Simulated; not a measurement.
The numbers below are computed, except where a source is named.
Q: All-electron atom: the radium ion Ra18+ in [Xe] 4f14 5d2. Code: a radial shooting solver on a logarithmic mesh with Libxc functionals. Model: scalar-relativistic Kohn-Sham, exchange-only LDA, spin-polarised, spherical densities, point nucleus; open shells are filled with parallel spins first (spin-orbit coupling, left out, can overturn this in heavy ions). Some entries of the table are withheld. Estimate them.

orbital  occ.  eigenvalue (eV)  <r> (bohr)
1s up       1        -104542.1     0.01456
1s down     1        -104542.1     0.01456
2s up       1        -19520.89     0.06119
2s down     1        -19520.44     0.06119
2p up       3        -16506.15     0.05641
2p down     3        -16505.75     0.05640
3s up       1        -5118.252      0.1578
3s down     1        -5117.998      0.1578
3p up       3        -4271.670      0.1611
3p down     3        -4271.403      0.1611
3d up       5        -3488.537      0.1462
3d down     5        -3488.172      0.1462
4s up       1        -1526.948      0.3432
4s down     1        -1526.472      0.3431
4p up       3        -1249.115      0.3676
4p down     3        -1248.624      0.3676
4d up       5        -953.3674      0.3820
4d down     5        -952.7857      0.3818
4f up       7        -633.5688      0.3818
4f down     7        -632.9194      0.3813
5s up       1        -584.7702         (1)
5s down     1        -582.1468         (2)
5p up       3        -494.5800         (3)
5p down     3        -491.5819         (4)
5d up       2        -392.0660         (5)
5d down     0        -388.8255         (6)

A: 
(1) 5s up <r> (bohr): 0.7029
(2) 5s down <r> (bohr): 0.7015
(3) 5p up <r> (bohr): 0.7725
(4) 5p down <r> (bohr): 0.7712
(5) 5d up <r> (bohr): 0.8623
(6) 5d down <r> (bohr): 0.8614

The run behind this took 0.29 s of wall time on one thread (processor not recorded).
